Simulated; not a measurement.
Kinetic energies: the exact non-interacting value of the Kohn-Sham orbitals and orbital-free approximations, in hartree. Species: Ac3+ [Rn]; Cd2+ [Kr] 4d10; Tl2+ [Xe] 4f14 5d10 6s1; Be [He] 2s2. Calculated with a radial shooting solver on a logarithmic mesh with Libxc functionals: non-relativistic Kohn-Sham, exchange-only LDA, spin-polarised, spherical densities, point nucleus. Every spin shell is full or empty, so the densities are truly spherical. Functionals are evaluated on that one density, not self-consistently.

[
 {"functional": "exact", "Ac3+": "23706.0", "Cd2+": "5456.96", "Tl2+": "18947.7", "Be": "14.2233"},
 {"functional": "Thomas-Fermi", "Ac3+": "22652", "Cd2+": "5164.7", "Tl2+": "18076", "Be": "12.766"},
 {"functional": "TF + vW", "Ac3+": "30744", "Cd2+": "7461.3", "Tl2+": "24753", "Be": "26.073"},
 {"functional": "TF + vW/5", "Ac3+": "24270", "Cd2+": "5624.0", "Tl2+": "19411", "Be": "15.428"},
 {"functional": "LC94", "Ac3+": "23715", "Cd2+": "5460.6", "Tl2+": "18951", "Be": "14.240"},
 {"functional": "Perdew 92", "Ac3+": "23553", "Cd2+": "5420.3", "Tl2+": "18819", "Be": "14.248"},
 {"functional": "Pearson", "Ac3+": "23518", "Cd2+": "5406.1", "Tl2+": "18789", "Be": "13.629"},
 {"functional": "LKT", "Ac3+": "27330", "Cd2+": "6519.4", "Tl2+": "21946", "Be": "21.948"},
 {"functional": "PG1", "Ac3+": "26528", "Cd2+": "6292.2", "Tl2+": "21284", "Be": "20.891"},
 {"functional": "DePristo-Kress", "Ac3+": "23661", "Cd2+": "5452.0", "Tl2+": "18909", "Be": "14.030"}
]

Run times: 4 timed runs behind this needed 0.12 to 0.42 s of wall time each, on one thread (processor not recorded).
